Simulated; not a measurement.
Results of a calculation; reference values are marked as such.
All-electron atom: Pd4+ in [Kr] 4d6.

Level of theory: Dirac Kohn-Sham, PBE, spin-unpolarised, spherical densities, finite nucleus; open shells fill j = l - 1/2 first; Fermi nuclear charge, rms radius 4.5318 fm (a radial shooting solver on a logarithmic mesh with Libxc functionals).

Energy parts (eV):
part                       energy
total                 -137218.975
kinetic                143332.211
electron-nucleus      -330168.614
Hartree                 53488.435
exchange-correlation    -3871.007

Orbitals (lengths in bohr, moments of r in powers of bohr; r(90%) holds 90 % of the orbital's charge):
orbital  occ.  eigenvalue (eV)  r(90%)      <r>
1s1/2       2        -24211.09  0.0571  0.03185
2s1/2       2        -3585.332   0.214   0.1380
2p1/2       2        -3329.940   0.192   0.1171
2p3/2       4        -3170.551   0.199   0.1221
3s1/2       2        -695.1552   0.559   0.3790
3p1/2       2        -594.3768   0.560   0.3711
3p3/2       4        -566.5748   0.575   0.3819
3d3/2       4        -388.2198   0.564   0.3554
3d5/2       6        -382.6735   0.569   0.3589
4s1/2       2        -142.9186    1.35   0.9325
4p1/2       2        -111.2328    1.46   0.9944
4p3/2       4        -106.5438    1.50    1.022
4d3/2       4         -57.5443    1.91    1.245
4d5/2       2         -56.9193    1.92    1.256

The highest occupied level is 4d5/2 at -56.919 eV. The density falls to 0.001 e/bohr^3 at r = 2.94 bohr. For comparison, the ionisation energy in NIST's Atomic Spectra Database is 61 eV (theoretical). In exact Kohn-Sham theory the highest level is minus the ionisation energy, but local and semilocal functionals leave it too shallow, through self-interaction and a potential that decays too fast; potentials with the right tail come closer. The electron density at the nucleus is 1.328e+05 e/bohr^3. Summed over all electrons, <r^2> = 22.92 bohr^2, which gives a Langevin (diamagnetic) susceptibility term of -18.2 x 10^-6 cm^3/mol.

Beside tabulated values, note that spin-unpolarised runs miss the spin-polarisation part of the exchange energy of open shells.

Cost: the calculation behind this needed 0.1 s on one thread (processor not recorded).
